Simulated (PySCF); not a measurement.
Isomers of CH3B2N. Gas-phase values, no solvent. One relaxed conformer stands for each flexible species; it need not be the lowest. Strings in code marks are SMILES.

Quantity: electronic energy of isomers of CH3B2N relative to `B=NB=C`, in kJ/mol.

Level 1: B3LYP/3-21G // PBE0-D3(BJ)/def2-TZVP (PySCF)
Level 2: M06-2X/6-31G* // PBE0-D3(BJ)/def2-TZVP (PySCF)
Level 3: PBE/6-31G* // PBE0-D3(BJ)/def2-TZVP (PySCF)
Level 4: frozen-core MP2/6-31G* // PBE0-D3(BJ)/def2-TZVP (PySCF)

```tsv
species	level 2	level 3	level 4
`C=BB=N`	121.5	110.0	106.8
`NB1B=C1`	181.7	171.4	167.1
`B=C=BN`	92.4	79.4	80.4
`[H]/B=C/N=B`	175.9	172.2	172.4
`[H]/B=C\B=N`	91.2	93.7	80.3
`B=BN=C`	282.6	231.6	299.9
`BBC#N`	133.3	140.5	107.8
`NC1=BB1`	294.1	270.3	283.6
```

### Question
What does level 1 give for each, and how far do the other levels lie from it on average?

### Answer

- `C=BB=N`: 102.8
- `NB1B=C1`: 226.7
- `B=C=BN`: 79.3
- `[H]/B=C/N=B`: 197.6
- `[H]/B=C\B=N`: 100.6
- `B=BN=C`: 271.5
- `BBC#N`: 176.1
- `NC1=BB1`: 363.5
Mean absolute difference from level 1, which has limits of its own, over these rows (drawn at random from the members that have all these levels): level 2 28.89 kJ/mol, level 3 32.94 kJ/mol, level 4 35.84 kJ/mol.
